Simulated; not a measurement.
Gas-phase electronic energies from the program, PBE0-D4/def2-TZVP geometries. CCSD(T)/CBS adds triple-zeta CCSD(T) − MP2 to the extrapolated MP2 energy (def2 sets, frozen cores). DFT in def2-TZVPP. For Se outer-core shells are correlated without core-valence functions, which leaves a few kJ/mol of doubt a bond. Scalar relativity is left out up to krypton. One conformer a species, not always the lowest.

`C#C[Se]BF` + `OCF` → `FBOCF` + `C#C[SeH]`  (ligand exchange at a B–Se bond)

| level | ΔE (kJ/mol) | difference from CCSD(T)/CBS |
| --- | --- | --- |
| PBE-D4 | -57.9 | 8.5 |
| revPBE-D4 | -55.4 | 11.0 |
| BLYP-D4 | -66.0 | 0.4 |
| B97M-V | -71.7 | -5.3 |
| PBE0-D4 | -63.2 | 3.2 |
| r2SCANh-D4 | -67.2 | -0.8 |
| CAM-B3LYP-D4 | -77.4 | -11.0 |
| ωB97X-V | -70.6 | -4.2 |
| PBE | -59.5 | 6.9 |
| PBE0 | -64.6 | 1.8 |
| r2SCANh | -67.6 | -1.2 |
| RPA@PBE/def2-TZVPP | -69.1 | -2.7 |
| CCSD/def2-SVP | -86.9 | -20.5 |
| CCSD/def2-TZVPP | -72.7 | -6.3 |
| CCSD(T)/def2-TZVPP | -69.5 | -3.1 |
| MP2/CBS(def2) | -62.3 | 4.1 |
| CCSD(T)/CBS | -66.4 | 0 |

Largest T1 diagnostic among the species: 0.013.

At CCSD(T), def2-SVP lies −18.5 kJ/mol from the extrapolated value and def2-TZVPP −3.1 kJ/mol. Leaving LDA and LC-ωPBE aside and taking each functional with its dispersion term where it has one, the values spread over 22.0 kJ/mol, from CAM-B3LYP-D4 to revPBE-D4. LDA lies −7.9 kJ/mol from PBE without D4.

CCSD(T)/CBS has its own doubt, a few kJ/mol and more with outer-core shells, so smaller differences from it don't rank the levels.

Wall-clock times of runs on species here (5 to 8 atoms): revPBE-D4/def2-TZVPP single point (4 runs), 0.7 to 3.4 s each; CAM-B3LYP-D4/def2-TZVPP single point (4 runs), 1.1 to 5.5 s each; wB97X-V/def2-TZVPP single point (4 runs), 2.6 to 12 s each; PBE0-D4/def2-TZVP vibrational analysis (4 runs), 24 s to 2.9 min each. They ran on 2 threads of various AMD EPYC, Arm Neoverse and Intel Xeon processors (where recorded). Some hosts were shared with other jobs. The program was a development build.
